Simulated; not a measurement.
C$_{4}$H$_{13}$FO$_{5}$W (`C[O][W]([OH])([F])([O]C)([O]C)[O]C`). Total charge 0; spin multiplicity 1. Correlated methods include outer-core shells of W, which these sets cover unevenly. W: def2 effective core potential.

```xyz
24

C     1.6812    2.5279   -0.5037
O     1.6066    1.1815   -0.1560
W     0.3599   -0.1872   -0.0311
O     1.3254   -1.3129    1.1910
F    -1.1025   -1.4354   -0.0741
O    -0.5188    0.4882    1.5109
C    -1.1840   -0.1132    2.5722
O    -0.7613    0.8711   -1.1296
C    -2.1412    1.0558   -1.1894
O     1.1249   -1.2653   -1.3403
C     1.2241   -2.6462   -1.5175
H     0.8165    2.7954   -1.1208
H     2.6026    2.7101   -1.0621
H     1.6838    3.1431    0.4012
H     1.1571   -1.3021    2.1346
H    -1.8292   -0.9223    2.2139
H    -1.7920    0.6338    3.0896
H    -0.4745   -0.5270    3.3037
H    -2.6499    0.0933   -1.3020
H    -2.3867    1.6996   -2.0379
H    -2.4950    1.5316   -0.2667
H     1.7542   -2.8477   -2.4509
H     1.7744   -3.0828   -0.6780
H     0.2242   -3.0892   -1.5570
```

(1) Give the diagnostics of a CCSD(T)/def2-TZVPP run (frozen core). (Best estimate.)

Results:

(1) The calculation gave: T1 = 0.0203, largest single amplitude 0.062, largest double 0.021, (T) share of the correlation energy 4.4 %, 14 CCSD cycles. The RHF solution is stable towards an unrestricted one. T1 lies over the customary mark of 0.02 for closed shells; compounds of d metals often pass it without a breakdown.
